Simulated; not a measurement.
Program: an electronic-structure code.

Input:

```yaml
crystal:
  periodic: [false, false, false]
  atoms:
    - { symbol: C, position_ang: [-0.385579, -1.265943, 1.680384] }
    - { symbol: Si, position_ang: [-0.051643, -0.62908, -0.044357] }
    - { symbol: "N", position_ang: [1.643939, -0.938644, -0.418952] }
    - { symbol: F, position_ang: [-0.888461, -1.454576, -1.175516] }
    - { symbol: "N", position_ang: [-0.509402, 1.043129, -0.153472] }
    - { symbol: Al, position_ang: [-0.590941, 2.071299, -1.552102] }
    - { symbol: H, position_ang: [-0.081205, -2.31225, 1.774803] }
    - { symbol: H, position_ang: [-1.4485, -1.204291, 1.929466] }
    - { symbol: H, position_ang: [0.165965, -0.691057, 2.428892] }
    - { symbol: H, position_ang: [1.951037, -0.443482, -1.285674] }
    - { symbol: H, position_ang: [2.267916, -0.568063, 0.330776] }
    - { symbol: H, position_ang: [-0.882873, 1.417294, 0.73624] }
    - { symbol: H, position_ang: [-1.139244, 3.454119, -1.394891] }
    - { symbol: H, position_ang: [-0.064108, 1.492245, -2.826598] }
basis:
  gaussian: { orbitals: STO-3G }
hamiltonian:
  xc: pbe0
  dispersion: d4
md:
  timestep: 1.0
  n_steps: 25
  ensemble: nve
  temperature: 300.0
  initial_velocities: maxwell_boltzmann
  seed: 867878
  friction: 0.01
```

Launched with:

```bash
$ dft run input.yaml --threads 1 --pin off --max-ram 2048MiB --backend cpu --events-out ev --progress --plain --runs-dir out
```

Problem. What does the program answer?

Solution. The input was rejected before any iteration.

```
Error: invalid value for `md.friction`: only applies to ensemble: nvt_langevin or npt_langevin — drop it or switch ensemble
```

Run time: the PBE0-D4/STO-3G dynamics run behind this (14 atoms in its input) lasted 0.01 s of wall time on one thread of Arm Neoverse V2. The host was shared, so the time is rough. The program was a development build.
